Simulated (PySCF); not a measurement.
Job file and geometry (Å, from GFN2-xTB) of an NMR shielding run on SMILES O=C(O)/C(=C\Br)O[SiH3], C$_{3}$H$_{5}$BrO$_{3}$Si, GIAO PBE0/pcSseg-1 NMR shielding, non-relativistic, gas phase (PySCF); density fitting, a coarse starting grid and PySCF grid level 2 are the driver's defaults:

```
$ OMP_NUM_THREADS=1 python probes_run.py task.json out

{"job": {"kind": "nmr", "xc": "PBE0", "basis": "pcSseg-1"}, "charge": 0, "multiplicity": 1}
O      0.013283    -1.703102    -0.165483
C      0.819491    -0.815361    -0.001340
O      2.121456    -1.031284     0.100961
C      0.383657     0.596200     0.095637
C      1.175217     1.666458     0.273988
Br     3.027272     1.655409     0.454925
O     -0.927295     0.780557    -0.011381
Si    -2.143357    -0.321599    -0.238727
H      2.325143    -1.978597     0.028053
H      0.737362     2.651066     0.325480
H     -2.051244    -0.975913    -1.536123
H     -2.290497    -1.217124     0.899839
H     -3.194874     0.693777    -0.243558
```

Question: Write the output of this run.

Answer: 
```
coarse grid: 57184 points
cycle   1  E = -3205.3346656938  dE =  3.136e-01  |g| = 1.259e+00  |ddm| = 3.649e+00
cycle   2  E = -3204.8652729900  dE =  4.694e-01  |g| = 1.940e+00  |ddm| = 2.241e+00
cycle   3  E = -3205.5061643196  dE = -6.409e-01  |g| = 4.363e-01  |ddm| = 1.805e+00
cycle   4  E = -3205.5359711804  dE = -2.981e-02  |g| = 1.874e-01  |ddm| = 4.167e-01
cycle   5  E = -3205.5422229773  dE = -6.252e-03  |g| = 3.395e-02  |ddm| = 1.346e-01
cycle   6  E = -3205.5423954514  dE = -1.725e-04  |g| = 1.111e-02  |ddm| = 3.108e-02
cycle   7  E = -3205.5424199861  dE = -2.453e-05  |g| = 2.631e-03  |ddm| = 1.176e-02
cycle   8  E = -3205.5424211034  dE = -1.117e-06  |g| = 1.196e-03  |ddm| = 2.533e-03
final grid: 119112 points
cycle   9  E = -3205.5424547745  dE =  8.710e-07  |g| = 2.274e-03  |ddm| = 3.072e-03
cycle  10  E = -3205.5424512396  dE =  3.535e-06  |g| = 4.441e-03  |ddm| = 5.429e-03
cycle  11  E = -3205.5424560074  dE = -4.768e-06  |g| = 1.985e-04  |ddm| = 3.615e-03
cycle  12  E = -3205.5424560148  dE = -7.379e-09  |g| = 3.608e-05  |ddm| = 2.011e-04
cycle  13  E = -3205.5424560150  dE = -2.237e-10  |g| = 8.154e-06  |ddm| = 2.910e-05
converged SCF energy = -3205.5424560150

GIAO shielding tensors (ppm)
atom      isotropic    diamagn.    paramagn.     s11        s22        s33       span
  0 O      -74.504     404.642    -479.146   -277.753   -216.247    270.489    548.242
  1 C       15.010     250.945    -235.935    -81.172     52.830     73.371    154.544
  2 O      133.202     389.231    -256.029     -6.537    176.332    229.811    236.348
  3 C       37.370     248.802    -211.432    -58.940     67.741    103.311    162.251
  4 C       60.907     248.697    -187.790    -21.524     66.472    137.773    159.297
  5 Br    2102.932    3120.884   -1017.952   1672.273   2048.385   2588.138    915.865
  6 O      236.031     396.283    -160.252    156.976    232.024    319.094    162.118
  7 Si     388.543     878.304    -489.761    349.810    360.181    455.637    105.827
  8 H       24.944      29.856      -4.913     20.680     20.967     33.184     12.504
  9 H       24.903      28.794      -3.891     19.016     24.715     30.978     11.962
 10 H       26.484      29.197      -2.713     23.025     25.188     31.239      8.214
 11 H       26.481      29.188      -2.707     23.022     25.175     31.245      8.223
 12 H       26.883      28.875      -1.993     22.686     25.861     32.100      9.414
```

Relativistic effects, spin–orbit coupling among them, are left out; they matter for Br and for the light atoms bonded to it.

Size and cost of the density-fitted run: 192 basis functions, 73 s wall time on 1 thread of an Arm Neoverse N1, shared host; peak memory 0.8 GiB.
